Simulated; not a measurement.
## ThO2(N2)4 in a box, plane waves

DFT PBE, spin-orbit coupling, plane waves, PAW, molecule in a box. The geometry was relaxed with Gaussian bases (r2SCAN; Th Stuttgart RSC 1997 with ECP60, O def2-SVP, N def2-SVP).

```yaml
crystal:
  lattice:
    - [16.87, 0.0, 0.0]
    - [0.0, 16.87, 0.0]
    - [0.0, 0.0, 12.84]
  atoms:
    - { symbol: Th, position: [0.50004505, 0.50004505, 0.4999447] }
    - { symbol: O, position: [0.50004505, 0.50004505, 0.64942212] }
    - { symbol: O, position: [0.50004505, 0.50004505, 0.35046729] }
    - { symbol: "N", position: [0.66787908, 0.50004505, 0.4999447] }
    - { symbol: "N", position: [0.7333444, 0.50004505, 0.4999447] }
    - { symbol: "N", position: [0.50004505, 0.66787908, 0.4999447] }
    - { symbol: "N", position: [0.50004505, 0.7333444, 0.4999447] }
    - { symbol: "N", position: [0.33221162, 0.50004505, 0.4999447] }
    - { symbol: "N", position: [0.2667457, 0.50004505, 0.4999447] }
    - { symbol: "N", position: [0.50004505, 0.33221162, 0.4999447] }
    - { symbol: "N", position: [0.50004505, 0.2667457, 0.4999447] }
basis:
  ecutwfc: 420
  ecutrho_ratio: 4
kpoints:
  mp_grid: { grid: [1, 1, 1] }
hamiltonian:
  xc: pbe
scf:
  occupations: { method: gaussian, width: 0.01 }
output:
  forces: true
  eigenvalues: true
  populations: true
  hubbard: { sites: [{ species: Th, l: f }] }
  write_density: true
  write_potential: true
  elf: true
  volumetric_format: npy
magnetization:
  noncollinear: true
  spin_orbit: true
```

Command:
```sh
dft run input.yaml --threads 4 --pin off --max-ram 8192MiB --backend cpu --events-out ev --progress --plain --runs-dir out
```
It took 47 s on 4 threads of Arm Neoverse V2 (shared host), peak memory 5.5 GiB.

(1) How does the SCF go?

(2) Which levels lie next to the highest filled one (eV, counted from it)?

(3) How is the f shell of Th1 filled?

(4) What forces are left at this geometry, relaxed with Gaussian bases (eV/Å)?

The forces come from the other functional as well as from the basis.

No frequency check is given that shows the relaxed geometry to be a minimum.

Results:

(1) 
```
SCF iter   1: F=—  HF=-17526.129977 eV  |F-HF|=—  |Δ(HF+E_count)|=         —  Δρ=3.05e-2
preconditioner: auto → Resta (q_TF=auto, 1.390 Å⁻¹)  ε∞=1.2  [insulator: Δε(μ)=5.362 eV  Ē_g=10.314 eV  σ=0.010 eV  W_gap=1.00  n_
spin=Noncollinear: Resta preconditioning applied to the charge; magnetization (m_x, m_y, m_z) channels mix plain (no charge-respon
SCF iter   2: F=—  HF=-17516.748825 eV  |F-HF|=—  |Δ(HF+E_count)|=    9.38e0  Δρ=1.52e-2
SCF iter   3: F=—  HF=-17515.089223 eV  |F-HF|=—  |Δ(HF+E_count)|=    1.66e0  Δρ=8.53e-3
...
SCF iter   9: F=—  HF=-17514.552825 eV  |F-HF|=—  |Δ(HF+E_count)|=   6.98e-4  Δρ=4.50e-5
SCF iter  10: F=—  HF=-17514.552764 eV  |F-HF|=—  |Δ(HF+E_count)|=   6.07e-5  Δρ=8.21e-6
SCF iter  11: F=—  HF=-17514.552763 eV  |F-HF|=—  |Δ(HF+E_count)|=   8.64e-7  Δρ=4.45e-6
SCF iter  12: F=—  HF=-17514.552763 eV  |F-HF|=—  |Δ(HF+E_count)|=   3.64e-8  Δρ=2.92e-6
SCF iter  13: F=-17514.552763 eV  HF=-17514.552763 eV  |F-HF|=3.30e-8  |Δ(HF+E_count)|=   1.10e-7  Δρ=7.56e-7
```

(2) Filled: -2.31, -2.31, -2.10, -2.10, -1.64, -1.64, -1.44, -1.44, 0.00, 0.00. Empty: 0.63, 0.63, 1.18, 1.18, 1.20, 1.20, 1.34, 1.34.

(3) Natural occupations, full = 1; spinor: 0.00, 0.00, 0.00, 0.00, 0.01, 0.01, 0.01, 0.01, 0.14, 0.14, 0.14, 0.14, 0.34, 0.34; in all 1.28 e. Spin moment (0.00, 0.00, 0.00) μB, orbital moment (0.00, 0.00, 0.00) μB.

(4) 
```
Th   0.00  0.00  0.00
O    0.00  0.00  0.05
O    0.00  0.00 -0.05
N    0.07  0.00  0.00
N   -0.03  0.00  0.00
N    0.00  0.07  0.00
N    0.00 -0.03  0.00
N   -0.07  0.00  0.00
N    0.03  0.00  0.00
N    0.00 -0.07  0.00
N    0.00  0.03  0.00
```
